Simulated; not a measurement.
Results of a calculation; reference values are marked as such.
The einsteinium ion Es77+, 22 electrons, occupied as [Ar] 3d4.

Code: a radial shooting solver on a logarithmic mesh with Libxc functionals. Model: Dirac Kohn-Sham, relativistic LDA (MacDonald-Vosko exchange, VWN5 correlation), spin-unpolarised, spherical densities, finite nucleus; open shells fill j = l - 1/2 first; Fermi nuclear charge, rms radius 5.85 fm (estimated from 0.836 A^(1/3) + 0.57 fm).

Energy parts (hartree):
part                       energy
total                 -26958.5003
kinetic                35836.9465
electron-nucleus      -65479.5667
Hartree                 2891.5898
exchange-correlation    -207.4699

Orbitals (lengths in bohr, moments of r in powers of bohr; r(max) is where P^2 peaks; r(90%) holds 90 % of the orbital's charge):
orbital  occ.  eigenvalue (hartree)    r(max)  r(90%)      <r>
1s1/2       2             -5286.991  0.007115  0.0229  0.01227
2s1/2       2             -1201.449   0.04339  0.0801  0.05033
2p1/2       2             -1172.524   0.03025  0.0688  0.04028
2p3/2       4             -969.9811   0.04000  0.0833  0.05126
3s1/2       2             -458.9345    0.1202   0.187   0.1268
3p1/2       2             -447.1647    0.1103   0.178   0.1179
3p3/2       4             -394.4698    0.1281   0.202   0.1353
3d3/2       4             -378.3589   0.09674   0.177   0.1151
3d5/2       0             -367.5785    0.1013   0.183   0.1201
4s1/2       0             -236.8672    0.2456   0.346   0.2439
4p1/2       0             -231.7275    0.2382   0.340   0.2368
4p3/2       0             -211.6209    0.2641   0.372   0.2604

The highest occupied level is 3d3/2 at -10295.7 eV. For comparison, the ionisation energy in NIST's Atomic Spectra Database is 10400 eV (theoretical). In exact Kohn-Sham theory the highest level is minus the ionisation energy, but local and semilocal functionals leave it too shallow, through self-interaction and a potential that decays too fast; potentials with the right tail come closer.

Beside tabulated values, note that spin-unpolarised runs miss the spin-polarisation part of the exchange energy of open shells.

Timing: the run behind this took 0.07 s on one thread (processor not recorded).
